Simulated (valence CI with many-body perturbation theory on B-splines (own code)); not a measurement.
## Energy levels of Fm84+

Level of theory: valence CI with perturbative core correlation (CI+MBPT): six valence electrons over a frozen Dirac-Fock core [Ne], a basis of 9 s, 9 p, 8 d, 6 f, 3 g, 1 h functions for each j, with the one-electron correlation potential Σ1, the two-electron term Σ2, the three-electron term Σ3, Breit, model QED; selected CI, second order for the rest, scaled by the run's own slope (own B-spline code, finite nucleus).

No measured spectrum was set against this ion. As an estimate, large intervals hold to a few tenths of a per cent, small ones and those within an open d or f shell to about a per cent. Among the levels kept, up to 1400 cm⁻¹ of a level comes from second order outside the variational space, and about a tenth of that is noise between levels of different J, which matters for small intervals.

Levels 1 to 45 of 59, with energies above the lowest level, (3s^2 3p1/2^2 3p3/2^2) J=2. "Leading %" is the weight of the configuration and term that name the level; weights of strongly mixed levels are sums over their largest components and can fall short, so below about 35 % the name and the second component can differ from the true leading terms, or belong to a minority configuration. In the jj column 3d3/2^4 stands for four electrons in 3d with j = 3/2. Lifetimes count E1, E2, E3, M1 and M2 decay at the calculated energies, and are blank where another channel may lead or the interval is too uncertain; long ones can be off by a factor of two.

```csv
No.,Configuration,Term,J,E (eV),Leading %,Second component,Lifetime,Leading jj
1,3s²3p⁴,³P,2,0.0,67,33 % 3s²3p⁴ ¹D,,3s^2 3p1/2^2 3p3/2^2 (100 %)
2,3s²3p⁴,¹S,0,29.5,66,34 % 3s²3p⁴ ³P,38.5 ms,3s^2 3p1/2^2 3p3/2^2 (100 %)
3,3s²3p³3d,³D°,2,348.6,33,19 % 3s²3p³3d ³F°,48.1 ps,3s^2 3p1/2^2 3p3/2 3d3/2 (100 %)
4,3s²3p³3d,³F°,3,361.7,27,22 % 3s²3p³3d ³G°,124 ps,3s^2 3p1/2^2 3p3/2 3d3/2 (100 %)
5,3s²3p³3d,³D°,1,362.2,36,27 % 3s²3p³3d ³P°,21.5 ps,3s^2 3p1/2^2 3p3/2 3d3/2 (100 %)
6,3s²3p³3d,³P°,0,362.7,65,24 % 3s²3p³3d ⁵D°,369 ms,3s^2 3p1/2^2 3p3/2 3d3/2 (100 %)
7,3s²3p³3d,³F°,4,675.0,52,23 % 3s²3p³3d ⁵D°,5.67 ns,3s^2 3p1/2^2 3p3/2 3d5/2 (100 %)
8,3s²3p³3d,³D°,2,688.7,34,22 % 3s²3p³3d ¹D°,1.01 ps,3s^2 3p1/2^2 3p3/2 3d5/2 (100 %)
9,3s²3p²3d²,³F,2,712.6,41,21 % 3s²3p²3d² ⁵G,16.1 ps,3s^2 3p1/2^2 3d3/2^2 (100 %)
10,3s²3p³3d,³D°,3,713.6,47,15 % 3s²3p³3d ³F°,368 fs,3s^2 3p1/2^2 3p3/2 3d5/2 (99 %)
11,3s²3p³3d,³D°,1,731.5,31,29 % 3s²3p³3d ³P°,572 fs,3s^2 3p1/2^2 3p3/2 3d5/2 (100 %)
12,3s²3p²3d²,³P,0,751.1,59,24 % 3s²3p²3d² ⁵D,11.6 ps,3s^2 3p1/2^2 3d3/2^2 (100 %)
13,3s²3p²3d²,³F,3,1047.8,34,19 % 3s²3p²3d² ⁵G,655 fs,3s^2 3p1/2^2 3d3/2 3d5/2 (100 %)
14,3s²3p²3d²,³P,2,1063.7,23,9 % 3s²3p²3d² ⁵P,607 fs,3s^2 3p1/2^2 3d3/2 3d5/2 (100 %)
15,3s²3p²3d²,¹G,4,1069.0,27,21 % 3s²3p²3d² ³H,593 fs,3s^2 3p1/2^2 3d3/2 3d5/2 (100 %)
16,3s²3p²3d²,³P,1,1072.8,38,30 % 3s²3p²3d² ⁵D,579 fs,3s^2 3p1/2^2 3d3/2 3d5/2 (100 %)
17,3s²3p²3d²,³F,4,1395.0,34,13 % 3s²3p²3d² ⁵D,334 fs,3s^2 3p1/2^2 3d5/2^2 (100 %)
18,3s²3p²3d²,³P,2,1410.0,23,16 % 3s²3p²3d² ¹D,301 fs,3s^2 3p1/2^2 3d5/2^2 (100 %)
19,3s²3p²3d²,³P,0,1448.1,62,21 % 3s²3p²3d² ¹S,275 fs,3s^2 3p1/2^2 3d5/2^2 (99 %)
20,3s²3p⁴,³P,1,1578.1,99,,21.3 ps,3s^2 3p1/2 3p3/2^3 (99 %)
21,3s²3p⁴,¹D,2,1590.5,67,32 % 3s²3p⁴ ³P,21.1 ps,3s^2 3p1/2 3p3/2^3 (99 %)
22,3s3p⁵,³P°,2,1880.8,81,7 % 3s²3p³3d ³P°,88.1 fs,3s 3p1/2^2 3p3/2^3 (81 %)
23,3s²3p³3d,⁵D°,1,1898.2,30,19 % 3s3p⁵ ¹P°,204 fs,3s^2 3p1/2 3p3/2^2 3d3/2 (70 %)
24,3s²3p³3d,³F°,2,1910.9,42,30 % 3s²3p³3d ⁵D°,12.5 ps,3s^2 3p1/2 3p3/2^2 3d3/2 (97 %)
25,3s²3p³3d,⁵D°,0,1913.2,55,24 % 3s²3p³3d ³P°,14.2 ps,3s^2 3p1/2 3p3/2^2 3d3/2 (99 %)
26,3s²3p³3d,³G°,3,1921.3,38,25 % 3s²3p³3d ³F°,1.41 ps,3s^2 3p1/2 3p3/2^2 3d3/2 (99 %)
27,3s²3p³3d,³D°,1,1922.2,29,19 % 3s3p⁵ ¹P°,121 fs,3s^2 3p1/2 3p3/2^2 3d3/2 (68 %)
28,3s²3p³3d,³G°,4,1930.0,50,39 % 3s²3p³3d ¹G°,111 ps,3s^2 3p1/2 3p3/2^2 3d3/2 (100 %)
29,3s²3p³3d,³F°,2,1953.0,69,18 % 3s²3p³3d ¹D°,394 fs,3s^2 3p1/2 3p3/2^2 3d3/2 (98 %)
30,3s²3p³3d,³D°,3,1974.5,33,27 % 3s²3p³3d ¹F°,24.2 fs,3s^2 3p1/2 3p3/2^2 3d3/2 (99 %)
31,3s²3p³3d,³D°,2,1990.4,31,23 % 3s²3p³3d ³P°,14.7 fs,3s^2 3p1/2 3p3/2^2 3d3/2 (86 %)
32,3s²3p³3d,³P°,1,2000.9,26,23 % 3s²3p³3d ³S°,17.7 fs,3s^2 3p1/2 3p3/2^2 3d3/2 (91 %)
33,3s²3p³3d,³D°,1,2022.0,26,20 % 3s3p⁵ ¹P°,9.12 fs,3s^2 3p1/2 3p3/2^2 3d3/2 (70 %)
34,3s3p⁴3d,⁵D,2,2207.9,31,23 % 3s3p⁴3d ³D,218 fs,3s 3p1/2^2 3p3/2^2 3d3/2 (93 %)
35,3s3p⁴3d,⁵P,1,2213.3,36,20 % 3s3p⁴3d ⁵D,159 fs,3s 3p1/2^2 3p3/2^2 3d3/2 (93 %)
36,3s3p⁴3d,⁵D,3,2222.3,28,15 % 3s3p⁴3d ³F,143 fs,3s 3p1/2^2 3p3/2^2 3d3/2 (96 %)
37,3s3p⁴3d,³F,4,2228.2,37,23 % 3s3p⁴3d ⁵F,136 fs,3s 3p1/2^2 3p3/2^2 3d3/2 (93 %)
38,3s²3p³3d,⁵D°,4,2231.5,54,22 % 3s²3p³3d ³G°,30.0 ps,3s^2 3p1/2 3p3/2^2 3d5/2 (100 %)
39,3s²3p³3d,³D°,3,2232.1,53,27 % 3s²3p³3d ⁵D°,22.5 ps,3s^2 3p1/2 3p3/2^2 3d5/2 (100 %)
40,3s3p⁴3d,³D,1,2247.6,23,11 % 3s3p⁴3d ⁵P,96.1 fs,3s 3p1/2^2 3p3/2^2 3d3/2 (64 %)
41,3s²3p³3d,³F°,4,2248.9,71,26 % 3s²3p³3d ¹G°,48.1 ps,3s^2 3p1/2 3p3/2^2 3d5/2 (100 %)
42,3s²3p³3d,³G°,5,2252.4,100,,52.9 ps,3s^2 3p1/2 3p3/2^2 3d5/2 (100 %)
43,3s²3p²3d²,⁵G,2,2253.1,19,9 % 3s²3p²3d² ⁵F,245 fs,3s^2 3p1/2 3p3/2 3d3/2^2 (67 %)
44,3s²3p³3d,³D°,1,2257.6,50,28 % 3s²3p³3d ¹P°,1.32 ps,3s^2 3p1/2 3p3/2^2 3d5/2 (99 %)
45,3s²3p³3d,¹S°,0,2260.4,57,42 % 3s²3p³3d ³P°,1.49 ps,3s^2 3p1/2 3p3/2^2 3d5/2 (99 %)
```

The ionisation energy to 3s²3p³ ²P°3/2 of the next ion comes out as 12220 eV (NIST: 12220 ± 200 eV (theoretical)). All 59 levels together are meant to be complete up to 2311.2 eV.

Run time: the calculation behind this needed 12 min of wall time on one thread of Intel Xeon at 2.3 GHz. The host was shared, so the time is rough.
